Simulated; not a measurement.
Two isomers of C2H8GaN: A = `C[N](C)[GaH2]`, B = `[CH3][Ga]([CH3])[NH2]`.

Gas-phase electronic energies from the program, PBE0-D4/def2-TZVP geometries. CCSD(T)/CBS is the MP2 limit (def2-TZVPP, def2-QZVPP) plus CCSD(T) − MP2 in def2-TZVPP, frozen cores. Functionals use def2-TZVPP. B3LYP here is the variant with VWN-RPA as its local correlation; programs differ in this. For Ga outer-core shells are correlated without core-valence functions, which leaves a few kJ/mol of doubt a bond. Scalar relativity is left out up to krypton. One conformer a species, not always the lowest.

A:

Z-matrix (Å, degrees):
```
C
N 1 1.440
H 1 1.092 2 110.8
H 1 1.100 2 111.5 3 120.2
H 1 1.100 2 111.5 3 -120.2
C 2 1.440 1 112.9 3 180.0
Ga 2 1.820 1 123.6 3 -0.0
H 6 1.092 2 110.8 1 180.0
H 6 1.100 2 111.6 1 59.8
H 6 1.100 2 111.6 1 -59.8
H 7 1.561 2 116.1 1 -180.0
H 7 1.561 2 116.1 1 0.0
```

B:

Z-matrix (Å, degrees):
```
C
Ga 1 1.967
H 1 1.091 2 111.8
H 1 1.093 2 110.6 3 120.7
H 1 1.093 2 110.6 3 -120.8
C 2 1.967 1 126.1 3 179.4
N 2 1.824 1 117.0 3 -0.5
H 6 1.093 2 110.6 1 -60.0
H 6 1.093 2 110.6 1 58.5
H 6 1.091 2 111.7 1 179.3
H 7 1.006 2 124.2 1 -179.9
H 7 1.006 2 124.2 1 -0.1
```

**Question.** Which is lower in electronic energy at CCSD(T)/CBS, and by how much? (Best estimate.)

**Answer.** The program gave: B, by 33.5 kcal/mol.

**Question.** Give E(B) − E(A) in kcal/mol with MP2/def2-TZVPP, CCSD/def2-TZVPP, r2SCAN-D4, B3LYP-D4, ωB97M-V, B2PLYP, BLYP-D4. (Estimate.)

**Answer.** Computed: MP2/def2-TZVPP -33.6, CCSD/def2-TZVPP -31.7, r2SCAN-D4 -31.1, B3LYP-D4 -29.4, ωB97M-V -31.4, B2PLYP -31.4, BLYP-D4 -28.3. None reverses the order clearly.

**Question.** Does the order hold for the free energy at 298.15 K (harmonic terms from PBE0-D4)? (Estimate.)

**Answer.** The program gave: Yes: G(B) − G(A) = -34.8 kcal/mol, for one conformer each. Modes under 60 cm⁻¹, often nearly free rotors, make the harmonic entropy too high.

Largest T1 diagnostic: 0.015.

Leaving LDA and LC-ωPBE aside and taking each functional with its dispersion term where it has one, the values, not all of them listed here, spread over 5.1 kcal/mol, from PBE-QIDH to B97M-V. LDA lies +3.5 kcal/mol from PBE without D4. The D4 term adds +1.2 kcal/mol with B3LYP and +0.6 kcal/mol with PBE0; it sums over pairs of atoms, weighted by their polarisabilities, and B3LYP, whose exchange is more repulsive, gets the larger term.

Wall times of runs on species here (12 atoms): BLYP-D4/def2-TZVPP single point (2 runs), 2.1 to 2.7 s each; PBE0-D4/def2-TZVPP single point (2 runs), 3.1 to 3.2 s each; r2SCAN-D4/def2-TZVPP single point (2 runs), 5.5 s each; wB97M-V/def2-TZVPP single point (2 runs), 13 s each; MP2/def2-QZVPP single point, 38 s; CCSD(T)/def2-TZVPP single point (2 runs), 3.2 to 3.8 min each. They ran on 4 threads of Arm Neoverse V1 (where recorded). Some hosts were shared with other jobs. The program was a development build.
